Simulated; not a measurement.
`[CH3][Mo](=[O])(=[O])[F]` + `CO[SiH3]` → `C[O][Mo](=[O])(=[O])[F]` + `C[SiH3]`  (redistribution)

Calculated with an electronic-structure code (gas phase, PBE0-D4/def2-TZVP geometries, no zero-point term in ΔE). CCSD(T)/CBS adds triple-zeta CCSD(T) − MP2 to the extrapolated MP2 energy (def2 sets, frozen cores). This one scheme is used for every species. Functionals use def2-TZVPP. HSE06 is defined as in plane-wave codes. Elements past krypton have def2 core potentials. For Mo outer-core shells are correlated without core-valence functions, which leaves a few kJ/mol of doubt a bond. One conformer a species, not always the lowest.

```json
{"level": "PBE-D4", "ΔE (kJ/mol)": "-41.9", "difference from CCSD(T)/CBS": "-20.8"}
{"level": "r2SCAN0-D4", "ΔE (kJ/mol)": "-29.4", "difference from CCSD(T)/CBS": "-8.3"}
{"level": "HSE06-D4", "ΔE (kJ/mol)": "-33.5", "difference from CCSD(T)/CBS": "-12.4"}
{"level": "ωB97M-V", "ΔE (kJ/mol)": "-25.3", "difference from CCSD(T)/CBS": "-4.2"}
{"level": "PBE0", "ΔE (kJ/mol)": "-33.2", "difference from CCSD(T)/CBS": "-12.1"}
{"level": "BHLYP", "ΔE (kJ/mol)": "-21.8", "difference from CCSD(T)/CBS": "-0.7"}
{"level": "CCSD/def2-SVP", "ΔE (kJ/mol)": "-37.9", "difference from CCSD(T)/CBS": "-16.8"}
{"level": "HF/def2-TZVPP", "ΔE (kJ/mol)": "-11.4", "difference from CCSD(T)/CBS": "9.7"}
{"level": "MP2/def2-QZVPP", "ΔE (kJ/mol)": "-26.7", "difference from CCSD(T)/CBS": "-5.6"}
{"level": "HF/CBS(def2)", "ΔE (kJ/mol)": "-10.6", "difference from CCSD(T)/CBS": "10.5"}
{"level": "CCSD(T)/CBS", "ΔE (kJ/mol)": "-21.1", "difference from CCSD(T)/CBS": "0"}
```

Largest T1 diagnostic among the species: 0.025, so the coupled-cluster value is less sure than usual.

In def2-TZVPP, CCSD(T) changes the Hartree–Fock value by −12.1 kJ/mol (the triples alone add −6.1 kJ/mol) and MP2 changes it by −16.9 kJ/mol. Leaving LDA and LC-ωPBE aside and taking each functional with its dispersion term where it has one, the values, not all of them listed here, spread over 20.4 kJ/mol, from revPBE-D4 to BHLYP-D4.

CCSD(T)/CBS has its own doubt, a few kJ/mol and more with outer-core shells, so smaller differences from it don't rank the levels.

Wall-clock times of runs on species here (8 to 9 atoms): LC-wPBE/def2-TZVPP single point, 0.75 s on 4 threads; BHLYP-D4/def2-TZVPP single point (4 runs), 0.7 to 4.1 s each on 2 to 4 threads; HSE06-D4/def2-TZVPP single point, 2.8 s on 2 threads; B97M-V/def2-TZVPP single point (4 runs), 2.5 to 12 s each on 2 to 4 threads; MP2/def2-QZVPP single point (3 runs), 15 to 24 s each on 2 to 4 threads; CCSD(T)/def2-TZVPP single point (4 runs), 3.9 s to 8.4 min each on 2 to 4 threads. They ran on Arm Neoverse V1 or Arm Neoverse V2 (where recorded). Some hosts were shared, so the times are rough. The program was a development build.
